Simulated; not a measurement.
The nobelium ion No60+, configuration [Kr] 4d6.

Calculated with a radial shooting solver on a logarithmic mesh with Libxc functionals: scalar-relativistic Kohn-Sham, SCAN, spin-polarised, spherical densities, finite nucleus; open shells are filled with parallel spins first (spin-orbit coupling, left out, can overturn this in heavy ions); meta-GGA in the generalised Kohn-Sham scheme; Fermi nuclear charge, rms radius 5.9 fm (estimated from 0.836 A^(1/3) + 0.57 fm).

Energy parts (eV):
part                       energy
total                  -916722.28
kinetic                1150484.26
electron-nucleus      -2224202.87
Hartree                 168692.86
exchange-correlation    -11696.53

Orbitals (lengths in bohr, moments of r in powers of bohr; <r^-3> diverges for s and p1/2; r(max) is where P^2 peaks; r(90%) holds 90 % of the orbital's charge):
orbital  occ.  eigenvalue (eV)  <1/r>  r(90%)  <r^-3>    r(max)
1s up       1        -153506.6  149.8  0.0218       -  0.006631
1s down     1        -153506.2  149.8  0.0218       -  0.006631
2s up       1        -32696.05  35.44  0.0765       -   0.04081
2s down     1        -32690.77  35.44  0.0765       -   0.04081
2p up       3        -26718.16  27.64  0.0769   74830   0.03611
2p down     3        -26712.64  27.65  0.0769   74850   0.03611
3s up       1        -10967.18  13.04   0.184       -    0.1160
3s down     1        -10963.52  13.04   0.183       -    0.1160
3p up       3        -9325.390  10.91   0.196   19470    0.1212
3p down     3        -9321.210  10.91   0.196   19470    0.1212
3d up       5        -8153.050  9.960   0.184    1942   0.09956
3d down     5        -8146.579  9.959   0.184    1941   0.09964
4s up       1        -5041.956  6.148   0.358       -    0.2484
4s down     1        -5020.011  6.146   0.359       -    0.2483
4p up       3        -4449.718  5.368   0.385    6583    0.2659
4p down     3        -4428.449  5.361   0.385    6565    0.2659
4d up       5        -3980.988  4.951   0.391   652.2    0.2622
4d down     1        -3959.808  4.949   0.391   652.2    0.2621

The highest occupied level is 4d down at -3959.8 eV. The density falls to 0.001 e/bohr^3 at r = 0.76 bohr. The spin density at the nucleus is -53.2 e/bohr^3 (1s -51.9, 2s -133.8, 3s 119.7, 4s 12.8). Summed over all electrons, <r^2> = 1.477 bohr^2, which gives a Langevin (diamagnetic) susceptibility term of -1.17 x 10^-6 cm^3/mol. Spin moment in Bohr magnetons: 4. For comparison, the ionisation energy in NIST's Atomic Spectra Database is 3962 eV (theoretical). In exact Kohn-Sham theory the highest level is minus the ionisation energy, but local and semilocal functionals leave it too shallow, through self-interaction and a potential that decays too fast; potentials with the right tail come closer.

Empty levels of this run are not shown, since the potential may be unsettled where no density lies.

Time and hardware: the run behind this needed 0.2 s of wall time on one thread (processor not recorded).
